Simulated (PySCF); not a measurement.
C$_{2}$H$_{8}$FNSi (SMILES CN(C)[SiH2]F), singlet, geometry from GFN2-xTB.

PySCF was given this input:
```python
from pyscf import gto, scf, dft, solvent

mol = gto.M(
    atom='''
Si    0.87250799    0.55672163   -0.31463947
F     1.85271194   -0.21008956    0.70457314
N    -0.69157636   -0.04003368    0.04106108
C    -1.87402284    0.60872150   -0.46717876
C    -0.93131315   -1.41667507    0.40680313
H     1.44445145    0.24174147   -1.62348889
H     0.89973513    1.96960388    0.02550130
H    -1.66219126    1.65495020   -0.67118340
H    -2.67708823    0.54879819    0.27275110
H    -2.22820230    0.13825554   -1.39256925
H    -1.71910399   -1.46340590    1.16400198
H    -0.02468201   -1.85000733    0.81872927
H    -1.24938766   -2.01527583   -0.45512146
''',
    basis='6-31g',
    verbose=4,
)

mf = dft.RKS(mol)
mf.xc = 'b3lyp'
mf = mf.PCM()
mf.with_solvent.method = 'C-PCM'
mf.with_solvent.eps = 46.826
mf.kernel()
```

### Question
What is the computed HOMO-LUMO gap (B3LYP/6-31G, C-PCM(dimethylsulfoxide) (PySCF))?

### Answer
6.51 eV

### Question
Predict the nuclear repulsion energy from B3LYP/6-31G, C-PCM(dimethylsulfoxide).

### Answer
253.7645 Eh

### Question
Estimate the HOMO energy that B3LYP/6-31G, C-PCM(dimethylsulfoxide) returns for this input.

### Answer
-5.91 eV

### Question
What is the computed dipole moment (B3LYP/6-31G, C-PCM(dimethylsulfoxide))?

### Answer
3.12 D
